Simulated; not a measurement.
The gradient vanishes at this geometry of methylammonium (point group C3v).

```xyz
8

C     -0.7599     0.1062    -0.0187
N      0.7360    -0.1029     0.0181
H     -1.1844    -0.5690    -0.7683
H     -0.9561     1.1493    -0.2863
H     -1.1643    -0.1184     0.9734
H      1.1676     0.0965    -0.8973
H      0.9752    -1.0748     0.2669
H      1.1862     0.5131     0.7122
```
Charge +1, spin multiplicity 1.

Question: Minimum or saddle, according to PBE/def2-TZVP, restricted?

Answer: Minimum. Vibrational wavenumbers (cm⁻¹): 293, 888, 888, 922, 1238, 1239 (the lowest ones).
